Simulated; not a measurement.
Consider the ligand exchange at the Sn–O bond: `CC[O][SnH3]` + `CSS` → `CS[S][SnH3]` + `CCO`.

Program: an electronic-structure code. Geometries: PBE0-D4/def2-TZVP. ΔE: electronic, gas phase. CCSD(T)/CBS is the MP2 limit (def2-TZVPP, def2-QZVPP) plus CCSD(T) − MP2 in def2-TZVPP, frozen cores. DFT in def2-TZVPP. Elements past krypton have def2 core potentials. For Sn outer-core shells are correlated without core-valence functions, which leaves a few kJ/mol of doubt a bond. Each species was taken in one conformer, which may not be the lowest.

CCSD(T)/CBS gives -0.49 eV.

(1) Another level gave -0.52 eV. Which?
A. r2SCAN0/def2-TZVPP
B. r2SCAN/def2-TZVPP
C. CAM-B3LYP/def2-TZVPP
D. PBE0-D4/def2-TZVPP

Largest T1 diagnostic among the species: 0.013.

## Answers

(1) A. r2SCAN0 -0.52, r2SCAN -0.48, CAM-B3LYP -0.39, PBE0-D4 -0.57 eV.

From PBE to PBE0 (25 % exact exchange), in def2-TZVPP and without D4, ΔE moves by −0.03 eV. At CCSD(T), def2-SVP lies +0.03 eV from the extrapolated value and def2-TZVPP +0.03 eV.

CCSD(T)/CBS has its own doubt, a few kJ/mol and more with outer-core shells, so smaller differences from it don't rank the levels.

Wall-clock times of runs on species here (7 to 12 atoms): PBE0-D4/def2-TZVPP single point (4 runs), 2.2 to 4.1 s each; PBE0-D4/def2-TZVP vibrational analysis (4 runs), 57 s to 2.9 min each. They ran on 2 to 4 threads of Arm Neoverse V1 or Intel Xeon Platinum 8259CL (where recorded). Some hosts were shared, and the program was a development build.
